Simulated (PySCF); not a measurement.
Choosing a molecule for a target property.

Each SMILES stands for a single optimised conformer of the isolated species, non-relativistic unless stated. Electronic properties by PySCF.

Dipoles, sizes and rotational constants follow the conformer. The torsions of the flexible species, by atom-mapped SMILES:
- `[CH3:1][P@@H:2](=[O:3])[CH2:4][CH2:5][CH2:6][OH:7]`: C1–P2–C4–C5 -170°, P2–C4–C5–C6 -57°, C4–C5–C6–O7 -52°, H–O7–C6–C5 -63°
- `[CH3:1][O:2][CH2:3][P:4]([CH3:5])([CH3:6])=[O:7]`: C1–O2–C3–P4 -70°, O2–C3–P4–C5 -47°
- `[CH3:1][NH:2][C:3](=[O:4])[CH2:5][C:6]([F:7])([F:8])[F:9]`: C1–N2–C3–O4 -1°, N2–C3–C5–C6 180°, C3–C5–C6–F7 61°
- `[CH2:1]=[CH:2][CH2:3][N:4]([NH2:5])[CH:6]=[CH2:7]`: C1–C2–C3–N4 -123°, C2–C3–N4–N5 -80°, C3–N4–C6–C7 -160°, H–N5–N4–C3 -138°, H–N5–N4–C3 103°
- `[CH2:1]=[CH:2][CH2:3][NH:4]/[N:5]=[CH:6]\[CH3:7]`: C1–C2–C3–N4 -113°, C2–C3–N4–N5 88°, C3–N4–N5–C6 -158°
- `[N:1]#[C:2][c:3]1[s:4][c:5](=[S:6])[s:7][c:8]1[SH:9]`: H–S9–C8–S7 180°
- `[CH3:1][NH:2][SiH2:3][F:4]`: C1–N2–Si3–F4 -179°

Task: Wanted: HOMO energy between -7.5 eV and -6.6 eV (PBE0/def2-SVPD) and dipole moment below 4.7 D (PBE0/def2-SVPD), at GFN2-xTB geometries. Which candidate meets both?
A. `C=CCN(N)C=C`
B. `C#Cc1cnnnc1`
C. `[P@@H](CCCO)(=O)C`
D. `COCP(C)(C)=O`
E. `C=CCN/N=C\C`
F. `CNC(=O)CC(F)(F)F`

Result: D. Computed values:
| species | HOMO energy | dipole moment |
| --- | --- | --- |
| CNC(=O)CC(F)(F)F | -7.91 eV | 5.79 D |
| [P@@H](CCCO)(=O)C | -7.63 eV | 4.17 D |
| C#Cc1cnnnc1 | -7.28 eV | 5.21 D |
| COCP(C)(C)=O | -7.01 eV | 3.13 D |
| C=CCN/N=C\C | -6.15 eV | 1.95 D |
| C=CCN(N)C=C | -5.89 eV | 0.25 D |

Task: Wanted: electronic spatial extent ⟨r²⟩ about the centre of nuclear charge above 2000 bohr² (PBE0/def2-SVPD) and lowest triplet excitation (Tamm–Dancoff) below 5 eV (TDA PBE0/def2-SVPD), at GFN2-xTB geometries. Which candidate meets both?
A. `N#Cc1sc(=S)sc1S`
B. `COCP(C)(C)=O`
C. `C=CCN(N)C=C`
D. `CNC(=O)CC(F)(F)F`
E. `C[P@@H](=O)CCCO`
F. `C=CCN/N=C\C`

Result: A. Computed values:
```
         species  electronic spatial extent ⟨r²⟩ about the centre of nuclear charge  lowest triplet excitation (Tamm–Dancoff)
     C=CCN(N)C=C                                                          909 bohr²                                   4.06 eV
    COCP(C)(C)=O                                                         1007 bohr²                                   6.14 eV
     C=CCN/N=C\C                                                         1038 bohr²                                   3.86 eV
 C[P@@H](=O)CCCO                                                         1107 bohr²                                   6.61 eV
CNC(=O)CC(F)(F)F                                                         1387 bohr²                                   5.34 eV
 N#Cc1sc(=S)sc1S                                                         2183 bohr²                                   2.39 eV
```

Task: Wanted: lowest singlet excitation between 3.06 eV and 5.7 eV (TDDFT PBE0/def2-SVPD) and static isotropic polarisability below 70 au (PBE0/def2-SVPD), at GFN2-xTB geometries. Which candidate meets both?
A. `O=[P@H](C)CCCO`
B. `C#Cc1cnnnc1`
C. `FC(CC(NC)=O)(F)F`
D. `CN[SiH2]F`
E. `N#Cc1sc(=S)sc1S`

Result: D. Computed values:
```csv
species,lowest singlet excitation,static isotropic polarisability
N#Cc1sc(=S)sc1S,2.99 eV,139.6 au
C#Cc1cnnnc1,3.12 eV,76.9 au
CN[SiH2]F,5.45 eV,46.4 au
FC(CC(NC)=O)(F)F,5.87 eV,62.8 au
O=[P@H](C)CCCO,6.85 eV,79.8 au
```

Task: Wanted: smallest rotational constant between 1 GHz and 1.4 GHz (GFN2-xTB) and HOMO–LUMO gap above 6 eV (PBE0/def2-SVPD), at GFN2-xTB geometries. Which candidate meets both?
A. `C[P@@H](=O)CCCO`
B. `CNC(=O)CC(F)(F)F`
C. `COCP(C)(C)=O`
D. `CN[SiH2]F`
E. `C#Cc1cnnnc1`
F. `N#Cc1sc(=S)sc1S`

Result: A. Computed values:
```csv
species,smallest rotational constant,HOMO–LUMO gap
N#Cc1sc(=S)sc1S,0.457 GHz,4.28 eV
CNC(=O)CC(F)(F)F,0.814 GHz,8.04 eV
C[P@@H](=O)CCCO,1.195 GHz,7.91 eV
C#Cc1cnnnc1,1.271 GHz,4.68 eV
COCP(C)(C)=O,1.455 GHz,7.38 eV
CN[SiH2]F,2.806 GHz,6.92 eV
```

Run times: 8 timed runs behind this (TDDFT PBE0/def2-SVPD; inputs of 10 to 18 atoms) took 5.9 to 81 s of wall time each (median 37 s), on one thread of various Arm Neoverse and Intel Xeon processors (where recorded). Some hosts were shared, so the times are rough.
